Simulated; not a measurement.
`C=C[Si@H](O)[Si@@H](O)Cl` + `CB(O)S` → `C=COB(C)S` + `O[SiH2][SiH](O)Cl`  (substitution at a C–Si bond)

Calculated with an electronic-structure code (gas phase, PBE0-D4/def2-TZVP geometries, no zero-point term in ΔE). CCSD(T)/CBS is the MP2 limit (def2-TZVPP, def2-QZVPP) plus CCSD(T) − MP2 in def2-TZVPP, frozen cores. DFT in def2-TZVPP. B3LYP here is the variant with VWN-RPA as its local correlation; programs differ in this. Each species was taken in one conformer, which may not be the lowest.

CCSD(T)/CBS gives +73.7 kJ/mol.

(1) Another level gave +71.1 kJ/mol. Which?
A. r2SCAN/def2-TZVPP
B. MP2/def2-TZVPP
C. B3LYP/def2-TZVPP
D. CCSD(T)/def2-TZVPP

Largest T1 diagnostic among the species: 0.013.

## Answers

(1) D. CCSD(T)/def2-TZVPP 71.1, r2SCAN 64.2, MP2/def2-TZVPP 75.8, B3LYP 59.2 kJ/mol.

From PBE to PBE0 (25 % exact exchange), in def2-TZVPP and without D4, ΔE moves by +3.2 kJ/mol. In def2-TZVPP, CCSD(T) changes the Hartree–Fock value by +9.3 kJ/mol (the triples alone add +0.4 kJ/mol) and MP2 changes it by +14.0 kJ/mol. The D4 term adds +5.2 kJ/mol with B3LYP and +2.9 kJ/mol with PBE0; it sums over pairs of atoms, weighted by their polarisabilities, and B3LYP, whose exchange is more repulsive, gets the larger term.

CCSD(T)/CBS has its own doubt, a few kJ/mol and more with outer-core shells, so smaller differences from it don't rank the levels.

Wall times of runs on species here: CCSD(T)/def2-TZVPP single point (4 runs), 8 s to 6.3 min each. They ran on 2 to 4 threads of various AMD EPYC, Arm Neoverse and Intel Xeon processors (where recorded), plus one NVIDIA H100 GPU for one of the runs. Some shared hosts and GPUs; development build.
